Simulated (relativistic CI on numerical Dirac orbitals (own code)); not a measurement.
# Level scheme of Rg⁶¹⁺

These numbers are calculated, not measured: Dirac-Coulomb-Breit CI, orbitals from a KLI potential per configuration, a model potential for QED, unscaled Slater integrals (own radial code, finite nucleus).

Configurations in the expansion (outside the closed core [Ar] 3d10): 4s2 4p6 4d10 4f4, 4s2 4p6 4d10 4f3 5s, 4s2 4p5 4d10 4f5, 4s2 4p6 4d10 4f2 5s2, 4s 4p6 4d10 4f5, 4s2 4p6 4d10 4f2 5s 5p, 4s2 4p6 4d10 4f3 5d, 4s2 4p6 4d9 4f3 5s2, 4s2 4p6 4d10 4f2 5p2, 4s2 4p6 4d10 4f3 6s. Levels of other configurations are missing.

```
No.     Configuration  Term   J  E (cm⁻¹)   %  Next component (%)  jj configuration (%)
 41  4s2 4p6 4d10 4f4    1I   6    750454  34               27 3H  4f5/2^2 4f7/2^2 (96)
 42  4s2 4p6 4d10 4f4    1N  10    761470  60               40 3M  4f5/2^2 4f7/2^2 (98)
 43  4s2 4p6 4d10 4f4    3H   4    779357  40               29 3F  4f5/2^2 4f7/2^2 (99)
 44  4s2 4p6 4d10 4f4    3H   5    784357  30               22 3I  4f5/2^2 4f7/2^2 (94)
 45  4s2 4p6 4d10 4f4    3K   6    789418  41               27 5G  4f5/2^2 4f7/2^2 (97)
 46  4s2 4p6 4d10 4f4    5D   2    803353  54               16 1D  4f5/2^2 4f7/2^2 (96)
 47  4s2 4p6 4d10 4f4    3H   5    805484  31               18 3G  4f5/2^2 4f7/2^2 (92)
 48  4s2 4p6 4d10 4f4    3G   4    808562  51               25 3H  4f5/2^2 4f7/2^2 (98)
 49  4s2 4p6 4d10 4f4    3F   3    810318  45               28 3G  4f5/2^2 4f7/2^2 (95)
 50  4s2 4p6 4d10 4f4    1L   8    815101  54               43 3K  4f5/2^2 4f7/2^2 (99)
 51  4s2 4p6 4d10 4f4    3G   3    815536  31               22 5D  4f5/2^2 4f7/2^2 (96)
 52  4s2 4p6 4d10 4f4    3K   7    831311  54               43 3I  4f5/2^2 4f7/2^2 (99)
 53  4s2 4p6 4d10 4f4    5D   0    831890  58               28 1S  4f5/2^2 4f7/2^2 (97)
 54  4s2 4p6 4d10 4f4    3H   5    861418  41               23 3I  4f5/2^2 4f7/2^2 (94)
 55  4s2 4p6 4d10 4f4    1I   6    866425  49               30 3I  4f5/2^2 4f7/2^2 (97)
 56  4s2 4p6 4d10 4f4    3G   3    868965  40               25 3D  4f5/2^2 4f7/2^2 (96)
 57  4s2 4p6 4d10 4f4    3G   4    878230  30               26 3F  4f5/2^2 4f7/2^2 (96)
 58  4s2 4p6 4d10 4f4    3P   2    882034  33               27 3F  4f5/2^2 4f7/2^2 (94)
 59  4s2 4p6 4d10 4f4    3P   1    900481  45               40 3D  4f5/2^2 4f7/2^2 (95)
 60  4s2 4p6 4d10 4f4    3H   4    939631  43               21 1G  4f5/2^2 4f7/2^2 (90)
 61  4s2 4p6 4d10 4f4    3F   2    956229  53               30 3P  4f5/2^2 4f7/2^2 (91)
 62  4s2 4p6 4d10 4f4    3K   7    969958  44               44 5I    4f5/2 4f7/2^3 (98)
 63  4s2 4p6 4d10 4f4    3H   6    970519  66               16 1I  4f5/2^2 4f7/2^2 (90)
 64  4s2 4p6 4d10 4f4    5I   8    989928  47               24 1L    4f5/2 4f7/2^3 (96)
 65  4s2 4p6 4d10 4f4    1G   4   1008527  38               32 3F  4f5/2^2 4f7/2^2 (83)
 66  4s2 4p6 4d10 4f4    3L   9   1036008  74               26 3M   4f5/2 4f7/2^3 (100)
 67  4s2 4p6 4d10 4f4    5F   5   1042042  26               22 3I    4f5/2 4f7/2^3 (97)
 68  4s2 4p6 4d10 4f4    3G   4   1042984  33               28 3H    4f5/2 4f7/2^3 (89)
 69  4s2 4p6 4d10 4f4    3D   1   1046792  56               27 3P    4f5/2 4f7/2^3 (99)
 70  4s2 4p6 4d10 4f4    3F   3   1049207  39               36 3D    4f5/2 4f7/2^3 (99)
```

Energies count from the lowest computed level. Filled j subshells are mostly left out of the jj labels.

The mean weight of the leading LS term, summed over parents, in these 30 levels is 45 %, and that of the leading jj configuration (from the same eigenvectors) 95 %, so jj coupling describes them better and the LS labels are nominal.

At this charge energies of transitions that change n are usually good to better than 1 %, and those within a shell (Δn = 0) to a few per cent.

LS names give the leading component of a level, which can be under half, so a name can repeat, a term be missing and a line seem to break the LS rules.

Time and hardware: the run behind this took 4.6 s of wall time on one thread (processor not recorded).
